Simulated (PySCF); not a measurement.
Isomers of C9H12N2, mass 148.100 u with the commonest isotopes. Theory: PBE0/pcSseg-1 in PySCF (dipole) on a GFN2-xTB geometry, gas phase. One conformer each, none proved a minimum here; rigid rotors.

Question: Order these by rotational constant C, largest first.
A. `CC1=C[C@H](C#N)C(N(C)C)=C1`
B. `[CH2:1]=[CH:2][c:3]1[cH:4][cH:5][n:6][n:7][c:8]1[CH:9]([CH3:10])[CH3:11]` with C1–C2–C3–C4 -38°, N7–C8–C9–C10 -77°
C. `[CH2:1]=[CH:2][CH2:3][n:4]1[n:5][cH:6][cH:7][c:8]1[CH:9]1[CH2:10][CH2:11]1` with C1–C2–C3–N4 5°, C2–C3–N4–N5 -109°, C7–C8–C9–C10 34°
D. `[CH3:1][CH2:2][c:3]1[cH:4][c:5]([CH:6]2[CH2:7][CH2:8]2)[cH:9][n:10][n:11]1` with C1–C2–C3–C4 -174°, C4–C5–C6–C7 149°
E. `[CH:1]#[C:2][c:3]1[cH:4][cH:5][n:6][n:7]1[C@H:8]([CH3:9])[CH2:10][CH3:11]` with N6–N7–C8–C9 63°, N7–C8–C10–C11 -64°
F. `[CH3:1][CH2:2][CH2:3][CH2:4][n:5]1[cH:6][cH:7][cH:8][c:9]1[C:10]#[N:11]` with C1–C2–C3–C4 177°, C2–C3–C4–N5 62°, C3–C4–N5–C6 76°
G. `[CH:1]#[C:2][c:3]1[cH:4][c:5]([CH2:6][CH2:7][CH3:8])[n:9][n:10]1[CH3:11]` with C4–C5–C6–C7 -75°, C5–C6–C7–C8 -67°

Answer: E (815.9 MHz), C (739.7 MHz), B (689.3 MHz), F (671.9 MHz), A (646.0 MHz), G (566.1 MHz), D (524.3 MHz).

Question: Order these by rotational constant B, largest first.
A. `[CH:1]#[C:2][c:3]1[cH:4][c:5]([CH2:6][CH2:7][CH3:8])[n:9][n:10]1[CH3:11]` with C4–C5–C6–C7 -75°, C5–C6–C7–C8 -67°
B. `[CH3:1][CH2:2][c:3]1[cH:4][c:5]([CH:6]2[CH2:7][CH2:8]2)[cH:9][n:10][n:11]1` with C1–C2–C3–C4 -174°, C4–C5–C6–C7 149°
C. `[CH:1]#[C:2][c:3]1[cH:4][cH:5][n:6][n:7]1[C@H:8]([CH3:9])[CH2:10][CH3:11]` with N6–N7–C8–C9 63°, N7–C8–C10–C11 -64°
D. `[CH2:1]=[CH:2][CH2:3][n:4]1[n:5][cH:6][cH:7][c:8]1[CH:9]1[CH2:10][CH2:11]1` with C1–C2–C3–N4 5°, C2–C3–N4–N5 -109°, C7–C8–C9–C10 34°
E. `CC1=C[C@H](C#N)C(N(C)C)=C1`
F. `[CH2:1]=[CH:2][c:3]1[cH:4][cH:5][n:6][n:7][c:8]1[CH:9]([CH3:10])[CH3:11]` with C1–C2–C3–C4 -38°, N7–C8–C9–C10 -77°
G. `[CH3:1][CH2:2][CH2:3][CH2:4][n:5]1[cH:6][cH:7][cH:8][c:9]1[C:10]#[N:11]` with C1–C2–C3–C4 177°, C2–C3–C4–N5 62°, C3–C4–N5–C6 76°

Answer: D (1085 MHz), F (1059 MHz), C (1027 MHz), E (961.5 MHz), G (860.6 MHz), A (637.6 MHz), B (590.9 MHz).

Question: Order these by dipole moment, largest first.
A. `[CH:1]#[C:2][c:3]1[cH:4][cH:5][n:6][n:7]1[C@H:8]([CH3:9])[CH2:10][CH3:11]` with N6–N7–C8–C9 63°, N7–C8–C10–C11 -64°
B. `[CH3:1][CH2:2][CH2:3][CH2:4][n:5]1[cH:6][cH:7][cH:8][c:9]1[C:10]#[N:11]` with C1–C2–C3–C4 177°, C2–C3–C4–N5 62°, C3–C4–N5–C6 76°
C. `[CH2:1]=[CH:2][c:3]1[cH:4][cH:5][n:6][n:7][c:8]1[CH:9]([CH3:10])[CH3:11]` with C1–C2–C3–C4 -38°, N7–C8–C9–C10 -77°
D. `[CH2:1]=[CH:2][CH2:3][n:4]1[n:5][cH:6][cH:7][c:8]1[CH:9]1[CH2:10][CH2:11]1` with C1–C2–C3–N4 5°, C2–C3–N4–N5 -109°, C7–C8–C9–C10 34°
E. `CC1=C[C@H](C#N)C(N(C)C)=C1`
F. `[CH3:1][CH2:2][c:3]1[cH:4][c:5]([CH:6]2[CH2:7][CH2:8]2)[cH:9][n:10][n:11]1` with C1–C2–C3–C4 -174°, C4–C5–C6–C7 149°
G. `[CH:1]#[C:2][c:3]1[cH:4][c:5]([CH2:6][CH2:7][CH3:8])[n:9][n:10]1[CH3:11]` with C4–C5–C6–C7 -75°, C5–C6–C7–C8 -67°

Answer: F (4.62 D), B (4.41 D), C (4.13 D), E (4.00 D), D (2.79 D), A (1.64 D), G (1.47 D).

```json
{"SMILES": "CCCCn1cccc1C#N", "point group": "C1", "Ia (u·Å²)": "347.28", "Ib (u·Å²)": "587.22", "Ic (u·Å²)": "752.20", "κ": "-0.52", "μa (D)": "0.99", "μb (D)": "4.25", "μc (D)": "0.61"}
{"SMILES": "C=Cc1ccnnc1C(C)C", "point group": "C1", "Ia (u·Å²)": "366.70", "Ib (u·Å²)": "477.16", "Ic (u·Å²)": "733.22", "κ": "0.07", "μa (D)": "2.34", "μb (D)": "3.40", "μc (D)": "0.11"}
{"SMILES": "CC1=C[C@H](C#N)C(N(C)C)=C1", "point group": "C1", "Ia (u·Å²)": "332.30", "Ib (u·Å²)": "525.60", "Ic (u·Å²)": "782.36", "κ": "-0.28", "μa (D)": "0.66", "μb (D)": "3.61", "μc (D)": "1.59"}
{"SMILES": "Cc1ccnnc1C1CCC1", "point group": "C1", "Ia (u·Å²)": "244.66", "Ib (u·Å²)": "579.48", "Ic (u·Å²)": "762.25", "κ": "-0.70", "μa (D)": "0.36", "μb (D)": "4.31", "μc (D)": "0.02"}
{"SMILES": "CCc1cc(C2CC2)cnn1", "point group": "near Cs", "Ia (u·Å²)": "154.63", "Ib (u·Å²)": "855.29", "Ic (u·Å²)": "963.99", "κ": "-0.95", "μa (D)": "2.80", "μb (D)": "3.68", "μc (D)": "0.02"}
{"SMILES": "C=CCn1nccc1C1CC1", "point group": "C1", "Ia (u·Å²)": "353.15", "Ib (u·Å²)": "465.67", "Ic (u·Å²)": "683.27", "κ": "0.00", "μa (D)": "1.46", "μb (D)": "2.32", "μc (D)": "0.53"}
{"SMILES": "C#Cc1ccnn1[C@H](C)CC", "point group": "C1", "Ia (u·Å²)": "384.23", "Ib (u·Å²)": "492.14", "Ic (u·Å²)": "619.45", "κ": "-0.15", "μa (D)": "0.16", "μb (D)": "1.61", "μc (D)": "0.25"}
{"SMILES": "C#Cc1cc(CCC)nn1C", "point group": "C1", "Ia (u·Å²)": "223.19", "Ib (u·Å²)": "792.64", "Ic (u·Å²)": "892.77", "κ": "-0.92", "μa (D)": "1.40", "μb (D)": "0.04", "μc (D)": "0.42"}
```

Timing: 8 timed runs behind this (PBE0/pcSseg-1 NMR shielding; inputs of 23 atoms) needed 54 s to 3.4 min of wall time each (median 75 s), on one thread of Arm Neoverse V1 or Arm Neoverse V2 (where recorded). Some hosts were shared with other jobs, which can slow a run.
